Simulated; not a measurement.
Someone proposes this structure and relaxes it. HfCl2(OH)2, start shape: square planar, trans Cl/O, Cl/O.

```xyz
7

Hf     0.3610     0.3610     0.0000
Cl     3.2211     0.3610     0.0000
Cl     0.3610     3.2211     0.0000
O     -2.1275     0.3610     0.0000
H     -2.5374     0.3610    -0.8791
O      0.3610    -2.1275     0.0000
H      0.3610    -2.5374     0.8791
```
Charge 0, spin multiplicity 1.

The numbers are results of B3LYP (VWN5)/def2-TZVP with def2 ECPs, restricted, not measurements.

After 19 energy evaluations the energy has fallen by 186.1 kcal/mol and the intended bonds are there, in a shape that is tetrahedral. The end point (C2v): minimum.

Final geometry:
```xyz
7

Hf     0.2950     0.2950     0.0000
Cl     2.1169     0.3946    -1.5221
Cl     0.3946     2.1169     1.5221
O     -1.3389     0.3982    -0.9828
H     -2.1853     0.3198    -1.4174
O      0.3982    -1.3389     0.9828
H      0.3198    -2.1853     1.4174
```

Spin–orbit coupling is left out, which matters for heavy atoms. Bonds are judged by distance (1.2 times the sum of covalent radii, 1.32 for bridging hydrogen, 1.5 where pieces are held stiffly; atoms across a flat four-ring of two O, N, S or halogen bridges, and doubly bridged s-block atoms, are not joined).
